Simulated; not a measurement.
Born–Oppenheimer molecular dynamics of BClH$_{5}$OP (9 atoms, charge 0, multiplicity 1). It starts at the highest image of a converged band. Of that band: Neighbouring images differ by up to 1.4 eV, so the band resolves the path poorly. A vibrational analysis at the climbing image gives one clearly imaginary mode, 1139i cm⁻¹: a first-order saddle point.

The calculation used RKS revPBE-D4/6-31G* in the program.

```
ensemble                      : NVE (velocity Verlet)
time step                     : 0.5 fs
steps asked                   : 200
starting velocities drawn for : 300 K
seed                          : 10291
```

First frame:

```xyz
9
Properties=species:S:1:pos:R:3
B 0.255 0.252 0.264
O -0.155 -0.309 1.658
H -1.112 -0.527 1.626
Cl 1.772 -0.487 -0.357
H -0.667 0.368 -0.501
P 0.581 2.414 1.048
H 1.970 2.260 0.788
H 0.150 2.748 -0.267
H -0.008 0.971 1.688
```

Question: How far do the bonds stretch over the last three quarters of this one trajectory? (Pairs bonded in most of those frames.)

Answer: 
| bond | mean (Å) | spread (Å) | shortest | longest |
| --- | --- | --- | --- | --- |
| B1–Cl4 | 1.810 | 0.068 | 1.70 | 1.93 |
| B1–H5 | 1.209 | 0.014 | 1.18 | 1.24 |
| B1–P6 | 2.072 | 0.171 | 1.77 | 2.34 |
| O2–H3 | 0.981 | 0.013 | 0.95 | 1.02 |
| O2–H9 | 1.022 | 0.088 | 0.93 | 1.29 |
| P6–H7 | 1.435 | 0.016 | 1.40 | 1.46 |
| P6–H8 | 1.443 | 0.023 | 1.40 | 1.49 |

Mean temperature of the second half: 611 K. The conserved energy stayed within 0.14 meV per atom of its start (net change -0.0013 meV per atom), so the integration is sound. The kinetic energy rose, since the run started high on the potential surface and went downhill. It ends in pieces (BClH3P + H2O), so much of that is their flight and rotation, not heat. A run of 0.1 ps of so small a system gives no equilibrium averages. The orbitals stay closed-shell, which can raise the energy where a bond breaks towards radicals; this wasn't checked here.

Run time: 9.5 min on 1 thread of Arm Neoverse V1, with other jobs on the host, peak memory 0.12 GiB.
